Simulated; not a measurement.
Trial structure: [GaBr3]+ (intended: bonds Ga1–Br2, Ga1–Br3, Ga1–Br4), every atom displaced at random, sigma 0.30 A.

```xyz
4

Ga    -0.3779    -0.1083    -0.0269
Br     2.2817     0.2691    -0.9932
Br    -0.8258    -1.3326     1.6888
Br    -1.0780     1.1718    -0.6687
```
Charge +1, spin multiplicity 2.

Method: B3LYP (VWN5)/def2-TZVP, unrestricted as run.

After 9 energy evaluations the energy has fallen by 223.8 kcal/mol and the intended bonds are there. The end point (C2v): minimum.

Final geometry:
```xyz
4

Ga    -0.0976    -0.2034     0.2281
Br     1.8711     0.3050    -0.9359
Br    -0.7657    -1.6060     1.8000
Br    -1.0078     1.5044    -1.0922
```

At the end point <S²> = 0.75. Bonds are judged by distance (1.2 times the sum of covalent radii, 1.32 for bridging hydrogen, 1.5 where pieces are held stiffly; atoms across a flat four-ring of two O, N, S or halogen bridges, and doubly bridged s-block atoms, are not joined).
